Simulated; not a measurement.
Cost and result up the ladder for (Me2Ga-mu-Br)2 (C₄H₁₂Br₂Ga₂) (20 atoms). The state is a singlet with charge 0. Geometry: r2SCAN-D4/def2-SVP.

Cartesian coordinates in Å:
```
Ga 1.426 0.765 0.683
C 2.926 -0.484 0.793
C 1.135 2.641 1.147
Br -0.552 -0.485 1.695
Ga -1.431 -0.756 -0.682
C -1.104 -2.629 -1.135
C -2.952 0.465 -0.805
Br 0.530 0.522 -1.691
H 3.781 -0.112 0.207
H 3.248 -0.608 1.839
H 2.633 -1.468 0.398
H 1.824 3.289 0.583
H 1.307 2.804 2.223
H 0.103 2.937 0.909
H -1.264 -2.799 -2.212
H -1.788 -3.287 -0.575
H -0.070 -2.908 -0.887
H -2.675 1.459 -0.426
H -3.280 0.568 -1.852
H -3.799 0.086 -0.211
```

The program on 4 threads of Arm Neoverse V2 on a shared host. Times are rough, and most runs start from the orbitals of an earlier one. PBE0-D4/def2-TZVP serves as the yardstick here, not as an exact answer. Differences are given only for rows in sets of like size (and for xTB, whose basis is part of the method), since another set adds its own error. Binding counts from free atoms at the same level (Ga doublet, C triplet, Br doublet, H doublet; other spins of the atoms weren't run), without zero-point energy or a counterpoise term.

The 6-31G sets use Cartesian d functions. B3LYP takes the VWN-RPA correlation. Correlated methods freeze 40 core orbitals; core or outer-core shells of Ga, Br are correlated, in sets that lack core-valence functions. The rows differ in basis, and correlated rows in double-zeta sets carry the largest basis error.

Correlated methods converge slowly with the basis, most of all in double-zeta sets.

```
                          level  functions  wall time  binding energy per atom (eV)  difference from PBE0-D4/def2-TZVP (eV)
                       HF/6-31G        176      4.1 s                          2.67                                       –
                PBE-D4/def2-SVP        244      5.5 s                          3.66                                       –
                 B3LYP-D4/6-31G        176        7 s                          3.59                                       –
               PBE-D4/def2-TZVP        388       10 s                          3.65                                    0.02
               PBE0-D4/def2-SVP        244       11 s                          3.64                                       –
                   MP2/def2-SVP        244       12 s                          3.49                                       –
            r2SCAN-D4/def2-TZVP        388       22 s                          3.63                                    0.01
             B3LYP-D4/def2-TZVP        388       27 s                          3.59                                   -0.03
PBE0-D4/def2-TZVP (with forces)        388       45 s                          3.62                                    0.00
```
